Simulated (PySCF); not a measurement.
## Removal energies of Fr(69+) from EOM-IP-GCCSD

Reference: closed-shell Fr(69+), [Ar]; one electron is removed. Calculated with PySCF 2.14, two-component X2C-1e with screened spin-orbit coupling, an even-tempered Gaussian basis (17 s from 8.6 bohr⁻², ratio 2.6; 15 p from 11 bohr⁻², ratio 2.6; 5 d from 12 bohr⁻², ratio 2.8; 3 f from 170 bohr⁻², ratio 2.8); frozen [Ne]; the 64 highest virtual spinors dropped; of the others 54 kept and the rest restored at second order. No Breit or QED terms. Binding energies in eV.

| level | Koopmans | second order | EOM-CCSD |
| --- | --- | --- | --- |
| 3s1/2 | 9558.5 | 9548.0 | 9531.4 |
| 3p1/2 | 9279.7 | 9278.9 | 9278.8 |
| 3p3/2 | 8500.3 | 8501.7 | 8502.1 |

One-hole weights below 0.9, a sign of mixing with satellites: 3s1/2 (0.77).

For comparison, the ionisation energy of Fr(69+) is 8500 ± 50 eV (theoretical estimate listed by NIST; NIST Atomic Spectra Database, ionization energies).
